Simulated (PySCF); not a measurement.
Species: BCl2Et, C₂H₅BCl₂.
Bonds: B1–Cl2, B1–Cl3, B1–C4, C4–C5. Hydrogens: H6, H7 on C4; H8, H9, H10 on C5.

Computed by this run: PBE0-D3(BJ)/def2-SVP geometry optimisation, gas phase (PySCF); density fitting, grid level 1; the optimiser is geomeTRIC in internal coordinates, started from a GFN2-xTB structure with every atom displaced at random (about 0.03 Å).

The end geometry, which sets the zero of energy:
```
atom  x, y, z in Å
B1      0.5949    1.0965    0.5699
Cl2     2.3495    1.1411    0.5845
Cl3    -0.2608    2.6216    0.4122
C4     -0.1789   -0.2600    0.6012
C5     -0.3623   -0.7866   -0.8300
H6     -1.1640   -0.1188    1.0732
H7      0.3786   -0.9984    1.1994
H8     -0.8879   -1.7535   -0.8333
H9     -0.9515   -0.0859   -1.4416
H10     0.6071   -0.9329   -1.3310
```

**Question.** These geometries come from the run, each turned onto the end geometry. Order them by energy, lowest first.
A.
```
atom  x, y, z in Å
B1      0.6589    1.0637    0.5807
Cl2     2.2984    1.1478    0.5524
Cl3    -0.2946    2.6321    0.4557
C4     -0.0987   -0.2309    0.5773
C5     -0.3807   -0.8161   -0.8699
H6     -1.2023   -0.1034    1.0188
H7      0.3592   -0.9947    1.1784
H8     -0.8677   -1.7209   -0.8208
H9     -0.9358   -0.0795   -1.3977
H10     0.5879   -0.9750   -1.2706
```
B.
```
atom  x, y, z in Å
B1      0.5955    1.0927    0.5749
Cl2     2.3505    1.1622    0.5745
Cl3    -0.2449    2.6183    0.4160
C4     -0.1850   -0.2633    0.6022
C5     -0.3614   -0.7865   -0.8258
H6     -1.1705   -0.1171    1.0734
H7      0.3701   -1.0062    1.1989
H8     -0.8867   -1.7555   -0.8365
H9     -0.9508   -0.0904   -1.4444
H10     0.6078   -0.9310   -1.3289
```
C.
```
atom  x, y, z in Å
B1      0.6153    1.0980    0.5711
Cl2     2.3587    1.1444    0.5797
Cl3    -0.2925    2.6013    0.4336
C4     -0.1713   -0.2491    0.5950
C5     -0.3602   -0.7865   -0.8337
H6     -1.1553   -0.0977    1.0575
H7      0.3600   -1.0053    1.1985
H8     -0.8929   -1.7514   -0.8122
H9     -0.9446   -0.0832   -1.4477
H10     0.6074   -0.9472   -1.3372
```
D.
```
atom  x, y, z in Å
B1      0.6311    1.0894    0.5771
Cl2     2.3458    1.2036    0.5890
Cl3    -0.2675    2.6317    0.4574
C4     -0.1559   -0.2497    0.5877
C5     -0.3686   -0.8040   -0.8533
H6     -1.1500   -0.1028    1.0371
H7      0.3390   -1.0232    1.1976
H8     -0.9043   -1.7595   -0.7949
H9     -0.9448   -0.0823   -1.4464
H10     0.5998   -0.9800   -1.3469
```

**Answer.** B (0.004 eV), C (0.010 eV), D (0.051 eV), A (0.690 eV).

In the order of the answer:

| step | E above end (eV) | largest force (eV/Å) | rms force component (eV/Å) | rms distance from end (Å) | rms bond change (Å) | bond most changed (Å) |
| --- | --- | --- | --- | --- | --- | --- |
| 3 | 0.004 | 0.24 | 0.076 | 0.011 | 0.003 | B1–Cl3 -0.007 |
| 2 | 0.010 | 0.41 | 0.111 | 0.022 | 0.005 | B1–Cl2 -0.011 |
| 1 | 0.051 | 1.23 | 0.356 | 0.042 | 0.018 | B1–Cl2 -0.037 |
| 0 | 0.690 | 4.77 | 1.667 | 0.062 | 0.070 | B1–Cl2 -0.113 |

What follows is the cost of the whole optimisation. Hardware: one thread of an Intel Xeon at 2.50 GHz, no GPU (shared host). Cost: 51 s wall, 0.40 GiB resident at most.
